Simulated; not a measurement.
CH$_{7}$AlOSi. Charge 0, multiplicity 1. The bonds changed during the relaxation, so this is another structure than the one it started from.

```xyz
11

O    -0.583   -0.189    1.181
Si   -0.156   -1.260   -0.106
C     0.529    0.071   -1.141
Al    0.106    1.449    0.285
H    -0.987   -0.413    2.021
H    -1.410   -1.934   -0.530
H     0.767   -2.271    0.471
H    -0.012    0.228   -2.075
H     1.595   -0.033   -1.348
H     1.312    1.965    1.190
H    -1.160    2.388    0.053
```

Question: List the harmonic frequencies (cm⁻¹, unscaled) at PBE0-D4/def2-TZVP. (An estimate is asked.)

Answer: The calculation gave: 53, 185, 337, 379, 400, 465, 495, 578, 606, 676, 721, 743, 771, 774, 858, 883, 916, 952, 985, 1385, 1886, 1891, 2226, 2229, 3101, 3163, 3910.

Question: Is this a minimum?

Answer: Yes, all 27 modes are real.

Question: Give the ideal-gas thermochemistry at 298.15 K and 1 bar (rigid rotor, harmonic oscillator; point group Cs, symmetry number 1).

Answer: Zero-point energy 188.8 kJ/mol; H(298) − E = 209.2 kJ/mol; entropy 334.0 J/(mol·K), of which translation 165.0, rotation 108.0, vibration 61.0; G(298) − E = 109.6 kJ/mol. Modes under 100 cm⁻¹ are hindered rotations or soft bends, so the harmonic entropy is rough.

Question: And at 400, 500, 600, 800 and 1000 K?

Answer: 
```tsv
T (K)	H − E (kJ/mol)	S (J/mol/K)	G − E (kJ/mol)
400	222.3	371.5	73.7
500	237.3	404.8	34.8
600	253.9	435.1	-7.2
800	290.6	487.7	-99.6
1000	330.7	532.4	-201.7
```

Wall-clock times of runs on this molecule (11 atoms): PBE0-D4/def2-TZVP relaxation, 21 s; PBE0-D4/def2-TZVP vibrational analysis, 2.4 min. They ran on 2 threads of Intel Xeon Platinum 8488C. The hosts were shared, and the program was a development build.
